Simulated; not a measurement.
Rn LXXIX, 8 electrons, occupied as [He] 2s2 2p4 (the NIST ground configuration).

All-electron calculation, scalar-relativistic Kohn-Sham, PBEsol, spin-polarised, spherical densities, point nucleus; open shells are filled with parallel spins first (spin-orbit coupling, left out, can overturn this in heavy ions). Program: a radial shooting solver on a logarithmic mesh with Libxc functionals.

Energy parts (eV):
part                      energy
total                 -376151.60
kinetic                458527.96
electron-nucleus      -849241.15
Hartree                 18181.48
exchange-correlation    -3619.89

Orbitals (lengths in bohr, moments of r in powers of bohr; r(max) is where P^2 peaks; r(90%) holds 90 % of the orbital's charge):
orbital  occ.  eigenvalue (eV)      <r^2>  <1/r>  r(90%)    r(max)
1s up       1        -107302.6  0.0003138  109.6  0.0276  0.009111
1s down     1        -107262.3  0.0003135  109.6  0.0276  0.009109
2s up       1        -25868.03   0.004529  26.40  0.0960   0.05269
2s down     1        -25803.10   0.004538  26.36  0.0961   0.05272
2p up       3        -23224.65   0.003860  22.73  0.0915   0.04404
2p down     1        -23149.84   0.003872  22.71  0.0917   0.04408
3s up       0        -10818.52    0.02475  10.81   0.214    0.1404
3s down     0        -10800.14    0.02481  10.80   0.214    0.1406
3p up       0        -10045.11    0.02463  9.757   0.216    0.1388
3p down     0        -10025.01    0.02470  9.744   0.216    0.1390

The highest occupied level is 2p down at -23150 eV. Summed over all electrons, <r^2> = 0.02515 bohr^2, which gives a Langevin (diamagnetic) susceptibility term of -0.0199 x 10^-6 cm^3/mol.

Timing: the calculation behind this took 0.1 s of wall time on one thread (processor not recorded).
